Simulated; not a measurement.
The fermium ion Fm2+, 98 electrons, occupied as [Rn] 5f12 (the NIST ground configuration). All-electron calculation, Dirac Kohn-Sham, BLYP, spin-unpolarised, spherical densities, point nucleus; open shells fill j = l - 1/2 first. Program: a radial shooting solver on a logarithmic mesh with Libxc functionals. Some entries of the table are withheld. Estimate them.

orbital,occ.,eigenvalue (hartree),<1/r> (bohr^-1)
1s1/2,2,-5240.184,145.0
2s1/2,2,-1011.419,37.36
2p1/2,2,-977.2117,37.16
2p3/2,4,-761.9430,25.12
3s1/2,2,-262.1891,13.41
3p1/2,2,-246.7627,13.27
3p3/2,4,-196.0741,10.07
3d3/2,4,-172.7232,9.977
3d5/2,6,-163.0049,9.396
4s1/2,2,-70.24136,5.744
4p1/2,2,-63.14893,5.619
4p3/2,4,-49.38829,4.523
4d3/2,4,-38.45104,4.351
4d5/2,6,-36.01389,4.146
4f5/2,6,-21.59875,3.908
4f7/2,8,-20.92190,3.831
5s1/2,2,-16.50786,2.605
5p1/2,2,-13.59399,(1)
5p3/2,4,-10.02762,(2)
5d3/2,4,-5.83104,1.847
5d5/2,6,-5.30544,1.764
6s1/2,2,-2.72930,1.077
6p1/2,2,-1.87031,(3)
6p3/2,4,-1.32946,(4)
5f5/2,6,-0.74669,1.231
5f7/2,6,-0.67460,1.188

Answer. 
(1) 5p1/2 <1/r> (bohr^-1): 2.488
(2) 5p3/2 <1/r> (bohr^-1): 2.067
(3) 6p1/2 <1/r> (bohr^-1): 0.9513
(4) 6p3/2 <1/r> (bohr^-1): 0.7662

Timing: the run behind this needed 0.3 s on one thread (processor not recorded).
